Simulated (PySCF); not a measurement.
## The second ionisation energy along the noble gases

All values are computed (PySCF 2.14, energy differences of UHF-based or UKS calculations, no spin-orbit coupling). Values in eV. The last column holds reference values (NIST; (s) semi-empirical, (t) theoretical, else measured). Unmarked ones compare directly (S terms, centres of terms, or small fine structure); those marked * lie between the lowest fine-structure levels and include a spin-orbit shift.

| element | configurations | UHF | LDA | r2SCAN | SCS-MP2 (valence) | SCS-MP2 (valence and next inner shell) | CCSD(T) (valence) | reference |
| --- | --- | --- | --- | --- | --- | --- | --- | --- |
| He (x2c-TZVPPall with one added diffuse shell each of s, p type, spin-free X2C) | 1s1 → no electrons | 54.378 | 52.799 | 54.386 | n/a | n/a | n/a | 54.418 (t) |
| Ne (x2c-TZVPPall with one added diffuse shell each of s, p, d type, spin-free X2C) | [He] 2s2 2p5 → [He] 2s2 2p4 | 39.269 | 41.407 | 41.122 | 40.709 | 40.713 | 40.683 | 40.963 * |
| Ar (x2c-TZVPPall with one added diffuse shell each of s, p, d type, spin-free X2C) | [Ne] 3s2 3p5 → [Ne] 3s2 3p4 | 26.350 | 27.812 | 27.645 | 27.323 | 27.336 | 27.328 | 27.630 * |
| Kr (x2c-TZVPPall with one added diffuse shell each of s, p, d type, spin-free X2C) | [Ar] 3d10 4s2 4p5 → [Ar] 3d10 4s2 4p4 | 23.237 | 24.620 | 24.435 | 24.058 | 24.094 | 24.096 | 24.360 * |
| Xe (x2c-TZVPPall with one added diffuse shell each of s, p, d, f type, spin-free X2C) | [Kr] 4d10 5s2 5p5 → [Kr] 4d10 5s2 5p4 | 20.076 | 21.390 | 21.104 | 20.738 | 20.845 | 20.800 | 20.975 (s) * |
| Rn (x2c-TZVPPall with one added diffuse shell each of s, p, d, f type, spin-free X2C) | [Xe] 4f14 5d10 6s2 6p5 → [Xe] 4f14 5d10 6s2 6p4 | 18.853 | 20.182 | 19.821 | 19.530 | 19.643 | 19.593 | 18.99 ± 0.06 (t) * |

For a one-electron ion UHF is exact up to the basis, with infinite nuclear mass and no QED.

For Rn a determinant mixes LS terms or the coupling is close to jj, so these rows are model values.

"Valence" correlates the outer s and p shells and, in groups 3 to 12 and the f block, the outer d or f shell, open or full, or the next shell where the ion has no valence electron left; the wider scheme adds the next inner shell.
